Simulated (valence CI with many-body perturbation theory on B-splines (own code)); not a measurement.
## E1 transitions of Db24+

Computed by valence CI with perturbative core correlation (CI+MBPT): three valence electrons over a frozen Dirac-Fock core [Xe] 4f14 5d10, a basis of 7 s, 7 p, 7 d, 7 f, 4 g, 2 h functions for each j, with the one-electron correlation potential Σ1, the two-electron term Σ2, the three-electron term Σ3, Breit, model QED; selected CI, second order for the rest, scaled by the run's own slope (own B-spline code, finite nucleus).

No measured spectrum was set against this ion. As an estimate, terms of the open shell hold to a few per cent of their energy, and close levels can change places; configurations with another count of f electrons can be misplaced by thousands of cm⁻¹. Excitations out of the core, of the other parity, are not computed and may begin above about 134 eV (a cautious bound); beyond it only levels of the ground parity were kept, without lifetimes. The start configuration was taken from a lighter ion of the sequence.

Lines 201 to 250 of 521 in falling wavelength, among levels below 1084200 cm⁻¹, chosen from the strongest by gf and those to the six lowest levels. Wavelengths and rates use the calculated energies, so an error of 2000 cm⁻¹ moves a line at 14.06 nm by 0.28 % and its rate by three times that or more. Electric multipoles are in the length gauge, E1 and E2 with the static RPA response of the core. Weak lines are less certain than strong ones. Lines between different terms over intervals too small for the method are left out, as are lines whose strength nearly cancels. Where a level lies close to another of its J and parity, the split of strength between their lines is uncertain. The highest levels of a list are the least certain.

Levels are named by their leading jj configuration (3d3/2^4 stands for four electrons in 3d with j = 3/2), which in mixed levels can hold well under half, so a name can repeat and another be missing. Letters in brackets count levels of one name in rising energy.

| λ vac (nm) | Upper | Lower | A (s⁻¹) | S (a.u.) |
| --- | --- | --- | --- | --- |
| 14.06 | (5f7/2^2 6p3/2) J=9/2 [a] | (5f7/2^2 6s) J=11/2 | 1.25e+10 | 1.71e-01 |
| 14.06 | (5f7/2 6s 6p3/2) J=9/2 [a] | (5f7/2 6s^2) J=7/2 | 3.51e+09 | 4.82e-02 |
| 14.06 | (5f5/2 5f7/2 6p3/2) J=7/2 [b] | (5f5/2 5f7/2 6s) J=5/2 [b] | 3.14e+10 | 3.45e-01 |
| 14.06 | (5f5/2 6s 6p3/2) J=7/2 [b] | (5f7/2 6s^2) J=7/2 | 4.19e+09 | 4.59e-02 |
| 14.05 | (5f7/2^2 6p3/2) J=9/2 [a] | (5f7/2^2 6s) J=7/2 | 1.04e+10 | 1.43e-01 |
| 14.05 | (5f5/2 5f7/2 6p3/2) J=9/2 [a] | (5f5/2 5f7/2 6s) J=7/2 [b] | 4.25e+09 | 5.81e-02 |
| 14.03 | (5f5/2 5f7/2 6p3/2) J=1/2 [a] | (5f5/2 5f7/2 6s) J=3/2 [b] | 2.68e+10 | 7.31e-02 |
| 14.03 | (5f5/2 6s 6p3/2) J=3/2 [a] | (5f5/2 6s^2) J=5/2 | 4.01e+09 | 2.19e-02 |
| 14.02 | (5f5/2 5f7/2 6p3/2) J=5/2 [a] | (5f5/2 5f7/2 6s) J=5/2 [b] | 1.44e+10 | 1.18e-01 |
| 14.02 | (5f5/2 5f7/2 6p3/2) J=13/2 [a] | (5f5/2 5f7/2 6s) J=13/2 | 1.14e+10 | 2.17e-01 |
| 14.02 | (5f5/2 5f7/2 6p3/2) J=5/2 [d] | (5f7/2^2 6s) J=7/2 | 4.88e+09 | 3.98e-02 |
| 14.02 | (5f7/2^2 6p3/2) J=5/2 [a] | (5f7/2^2 6s) J=5/2 | 1.17e+10 | 9.56e-02 |
| 13.97 | (5f5/2 5f7/2 6p3/2) J=9/2 [a] | (5f5/2 5f7/2 6s) J=9/2 [b] | 4.18e+10 | 5.63e-01 |
| 13.97 | (5f5/2 5f7/2 6p3/2) J=3/2 [b] | (5f5/2 5f7/2 6s) J=1/2 | 2.68e+10 | 1.44e-01 |
| 13.95 | (5f7/2^2 6p3/2) J=13/2 | (5f7/2^2 6s) J=11/2 | 5.38e+10 | 1.01e+00 |
| 13.93 | (5f5/2^2 6p3/2) J=3/2 [b] | (5f5/2 5f7/2 6s) J=5/2 [b] | 7.42e+09 | 3.96e-02 |
| 13.93 | (5f5/2^2 6p3/2) J=3/2 [b] | (5f5/2 5f7/2 6s) J=3/2 [a] | 2.22e+10 | 1.18e-01 |
| 13.92 | (5f5/2 5f7/2 6p3/2) J=11/2 [b] | (5f5/2 5f7/2 6s) J=13/2 | 5.28e+09 | 8.43e-02 |
| 13.91 | (5f7/2^2 6p3/2) J=7/2 [a] | (5f7/2^2 6s) J=5/2 | 2.62e+10 | 2.79e-01 |
| 13.87 | (5f7/2^2 6p3/2) J=11/2 [a] | (5f7/2^2 6s) J=11/2 | 2.26e+10 | 3.57e-01 |
| 13.86 | (5f7/2 6s 6p3/2) J=5/2 [a] | (5f7/2 6s^2) J=7/2 | 2.62e+09 | 2.06e-02 |
| 13.85 | (5f5/2^2 6p3/2) J=7/2 [a] | (5f5/2^2 6s) J=9/2 | 2.82e+10 | 2.96e-01 |
| 13.85 | (5f7/2^2 6p3/2) J=9/2 [a] | (5f7/2^2 6s) J=9/2 | 2.04e+10 | 2.67e-01 |
| 13.85 | (5f5/2 5f7/2 6p3/2) J=7/2 [a] | (5f5/2 5f7/2 6s) J=7/2 [b] | 2.73e+10 | 2.86e-01 |
| 13.84 | (5f5/2 5f7/2 6p3/2) J=1/2 [a] | (5f5/2 5f7/2 6s) J=3/2 [a] | 9.05e+10 | 2.37e-01 |
| 13.83 | (5f5/2^2 6p3/2) J=5/2 [a] | (5f5/2^2 6s) J=5/2 | 7.32e+09 | 5.74e-02 |
| 13.83 | (5f5/2 5f7/2 6p3/2) J=13/2 [b] | (5f5/2 5f7/2 6s) J=11/2 [b] | 5.68e+10 | 1.04e+00 |
| 13.83 | (5f7/2^2 6p3/2) J=1/2 | (5f7/2^2 6s) J=3/2 | 1.11e+11 | 2.91e-01 |
| 13.82 | (5f7/2^2 6p3/2) J=9/2 [b] | (5f7/2^2 6s) J=11/2 | 5.91e+09 | 7.70e-02 |
| 13.82 | (5f5/2 5f7/2 6p3/2) J=9/2 [a] | (5f5/2 5f7/2 6s) J=7/2 [a] | 3.24e+10 | 4.23e-01 |
| 13.82 | (5f5/2 5f7/2 6p3/2) J=11/2 [c] | (5f5/2 5f7/2 6s) J=11/2 [b] | 7.99e+10 | 1.25e+00 |
| 13.81 | (5f7/2^2 6p3/2) J=9/2 [b] | (5f7/2^2 6s) J=7/2 | 3.74e+10 | 4.86e-01 |
| 13.81 | (5f5/2^2 6p3/2) J=9/2 | (5f5/2^2 6s) J=9/2 | 7.97e+10 | 1.04e+00 |
| 13.81 | (5f5/2 5f7/2 6p3/2) J=7/2 [b] | (5f5/2 5f7/2 6s) J=7/2 [b] | 3.85e+10 | 4.01e-01 |
| 13.81 | (5f5/2 5f7/2 6p3/2) J=3/2 [a] | (5f5/2 5f7/2 6s) J=5/2 [a] | 1.05e+11 | 5.46e-01 |
| 13.80 | (5f7/2^2 6p3/2) J=5/2 [a] | (5f7/2^2 6s) J=7/2 | 1.10e+11 | 8.55e-01 |
| 13.80 | (5f7/2^2 6p3/2) J=13/2 | (5f7/2^2 6s) J=13/2 | 7.84e+10 | 1.42e+00 |
| 13.80 | (5f5/2 5f7/2 6p3/2) J=7/2 [a] | (5f5/2 5f7/2 6s) J=5/2 [a] | 2.23e+10 | 2.31e-01 |
| 13.79 | (5f5/2 5f7/2 6p3/2) J=9/2 [a] | (5f5/2 5f7/2 6s) J=9/2 [a] | 2.93e+10 | 3.79e-01 |
| 13.78 | (5f5/2 6p1/2 6p3/2) J=5/2 [a] | (5f5/2 6s 6p1/2) J=3/2 | 2.10e+10 | 1.63e-01 |
| 13.78 | (5f5/2^2 6p3/2) J=3/2 [a] | (5f5/2^2 6s) J=5/2 | 2.38e+10 | 1.23e-01 |
| 13.78 | (5f5/2 5f7/2 6p3/2) J=5/2 [a] | (5f5/2 5f7/2 6s) J=7/2 [b] | 4.22e+10 | 3.27e-01 |
| 13.77 | (5f5/2 5f7/2 6p3/2) J=11/2 [a] | (5f5/2 5f7/2 6s) J=9/2 [a] | 6.93e+10 | 1.07e+00 |
| 13.77 | (5f5/2 5f7/2 6p3/2) J=9/2 [b] | (5f5/2 5f7/2 6s) J=7/2 [b] | 4.68e+09 | 6.04e-02 |
| 13.77 | (5f5/2 5f7/2 6p3/2) J=7/2 [a] | (5f5/2 5f7/2 6s) J=9/2 [b] | 1.71e+10 | 1.76e-01 |
| 13.77 | (5f5/2 6p1/2 6p3/2) J=7/2 [b] | (5f7/2 6s 6p1/2) J=7/2 [a] | 6.08e+09 | 6.26e-02 |
| 13.76 | (5f7/2^2 6p3/2) J=11/2 [b] | (5f7/2^2 6s) J=11/2 | 7.49e+10 | 1.16e+00 |
| 13.75 | (5f5/2 5f7/2 6p3/2) J=3/2 [a] | (5f5/2^2 6s) J=1/2 | 7.59e+09 | 3.89e-02 |
| 13.74 | (5f5/2 5f7/2 6p3/2) J=11/2 [b] | (5f5/2 5f7/2 6s) J=9/2 [b] | 9.24e+10 | 1.42e+00 |
| 13.74 | (5f7/2 6p1/2 6p3/2) J=7/2 [a] | (5f7/2 6s 6p1/2) J=7/2 [b] | 5.00e+09 | 5.12e-02 |

Cost: the calculation behind this needed 1.8 min (wall time) on one thread of Intel Xeon at 2.3 GHz. The host was shared with other jobs.
